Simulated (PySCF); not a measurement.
O3S, charge -1, doublet, geometry from GFN2-xTB (a state made from the parent by changing its charge; the spin is typed, not shown lowest); HF/6-31G, IEF-PCM(water) run with PySCF.

PySCF was given this input:
```python
from pyscf import gto, scf, solvent

mol = gto.M(
    atom='''
O    -0.660716   -1.270689   -0.192463
S    -0.008691   -0.001212    0.243523
O    -0.761515    1.214327   -0.183694
O     1.439614    0.058786   -0.110888
''',
    basis='6-31g',
    charge=-1,
    spin=1,
    verbose=4,
)

mf = scf.UHF(mol)
mf = mf.PCM()
mf.with_solvent.method = 'IEF-PCM'
mf.with_solvent.eps = 78.3553
mf.kernel()
```

The log (banner, timings and long lists left out):

```
PySCF version 2.14.0

[INPUT] verbose = 4
[INPUT] num. atoms = 4
[INPUT] num. electrons = 41
[INPUT] charge = -1
[INPUT] spin (= nelec alpha-beta = 2S) = 1
[INPUT] symmetry False subgroup None
[INPUT] Mole.unit = angstrom
[INPUT] Symbol           X                Y                Z      unit          X                Y                Z       unit  Magmom
[INPUT]  1 O     -0.660716000000  -1.270689000000  -0.192463000000 AA   -1.248572286118  -2.401254199497  -0.363702359112 Bohr   0.0
[INPUT]  2 S     -0.008691000000  -0.001212000000   0.243523000000 AA   -0.016423609749  -0.002290348063   0.460191775032 Bohr   0.0
[INPUT]  3 O     -0.761515000000   1.214327000000  -0.183694000000 AA   -1.439054789748   2.294745455665  -0.347131350726 Bohr   0.0
[INPUT]  4 O      1.439614000000   0.058786000000  -0.110888000000 AA    2.720476185090   0.111089439959  -0.209547950501 Bohr   0.0

nuclear repulsion = 177.025447871032
number of shells = 22
number of NR pGTOs = 112
number of NR cGTOs = 40
basis = 6-31g
ecp = {}

******** <class 'pyscf.solvent._attach_solvent.PCMUHF'> ********
method = PCMUHF
initial guess = minao
damping factor = 0
level_shift factor = 0
DIIS = <class 'pyscf.scf.diis.CDIIS'>
diis_start_cycle = 1
diis_space = 8
diis_damp = 0
SCF conv_tol = 1e-09
SCF conv_tol_grad = None
SCF max_cycles = 50
direct_scf = True
direct_scf_tol = 1e-13
number electrons alpha = 21  beta = 20
******** <class 'pyscf.solvent.pcm.PCM'> (In testing) ********

WARN: PCM is an experimental feature. It is still in testing.
Features and APIs may be changed in the future.

lebedev_order = 29 (302 grids per sphere)
eps = 78.3553
frozen = False
Set gradient conv threshold to 3.16228e-05
PCM E_diel = -0.000177254179997656
Solvent Energy = -0.000177254179997656
init E= -622.825259152978

PCM E_diel = -0.116350533220816
Solvent Energy = -0.116350533220816
cycle= 1 E= -621.646899799949  delta_E= 1.18  |g|= 0.629  |ddm|= 2.13
PCM E_diel = -0.102197984179722
Solvent Energy = -0.102197984179722
cycle= 2 E= -621.781646247163  delta_E= -0.135  |g|= 0.382  |ddm|= 1.08
PCM E_diel = -0.106065323548006
Solvent Energy = -0.106065323548006
cycle= 3 E= -621.8394479508  delta_E= -0.0578  |g|= 0.0367  |ddm|= 0.375
PCM E_diel = -0.106143187945647
Solvent Energy = -0.106143187945647
cycle= 4 E= -621.841113826221  delta_E= -0.00167  |g|= 0.014  |ddm|= 0.083
PCM E_diel = -0.106020063465332
Solvent Energy = -0.106020063465332
cycle= 5 E= -621.841438723072  delta_E= -0.000325  |g|= 0.00428  |ddm|= 0.0487
PCM E_diel = -0.105922413279743
Solvent Energy = -0.105922413279743
cycle= 6 E= -621.841472693082  delta_E= -3.4e-05  |g|= 0.00132  |ddm|= 0.0178
PCM E_diel = -0.105874716095541
Solvent Energy = -0.105874716095541
cycle= 7 E= -621.841476389294  delta_E= -3.7e-06  |g|= 0.000499  |ddm|= 0.00475
PCM E_diel = -0.105854706249438
Solvent Energy = -0.105854706249438
cycle= 8 E= -621.841477045038  delta_E= -6.56e-07  |g|= 0.000127  |ddm|= 0.00208
PCM E_diel = -0.105852043408457
Solvent Energy = -0.105852043408457
cycle= 9 E= -621.841477085491  delta_E= -4.05e-08  |g|= 5.66e-05  |ddm|= 0.000511
PCM E_diel = -0.105851504670261
Solvent Energy = -0.105851504670261
cycle= 10 E= -621.841477089568  delta_E= -4.08e-09  |g|= 3.32e-05  |ddm|= 0.000129
PCM E_diel = -0.105851128579758
Solvent Energy = -0.105851128579758
cycle= 11 E= -621.841477091187  delta_E= -1.62e-09  |g|= 9.96e-06  |ddm|= 0.000109
PCM E_diel = -0.105851043286842
Solvent Energy = -0.105851043286842
cycle= 12 E= -621.841477091376  delta_E= -1.89e-10  |g|= 4.2e-06  |ddm|= 3.47e-05
PCM E_diel = -0.105851067863615
Solvent Energy = -0.105851067863615
Extra cycle  E= -621.841477091396  delta_E= -2e-11  |g|= 2.63e-06  |ddm|= 7.87e-06
converged SCF energy = -621.841477091396  <S^2> = 0.77694219  2S+1 = 2.0267631
```
